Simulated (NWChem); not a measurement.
```json
[
 {"": "A", "SMILES": "[NH2][Sn]([F])([F])[Br]", "formula": "SnNH2BrF2", "geometry optimised at": "PBE-D3(BJ)/def2-SVP"},
 {"": "B", "SMILES": "[OH2]->[Ag][I]", "formula": "AgH2OI", "geometry optimised at": "PBE0/def2-SVP"},
 {"": "C", "SMILES": "[NH2][CdH]", "formula": "CdNH3", "geometry optimised at": "PBE0/def2-SVP"},
 {"": "D", "SMILES": "[OH][Sb]([CH3])[OH]", "formula": "CH5O2Sb", "geometry optimised at": "PBE-D3(BJ)/def2-SVP"}
]
```

Q: Rank by dipole moment, lowest first, as NWChem gives it at Hartree-Fock/STO-3G, non-relativistic. Flexible species stand in one conformer each, which need not be the lowest.

A: D (0.59 D), C (1.17 D), A (2.53 D), B (9.19 D)
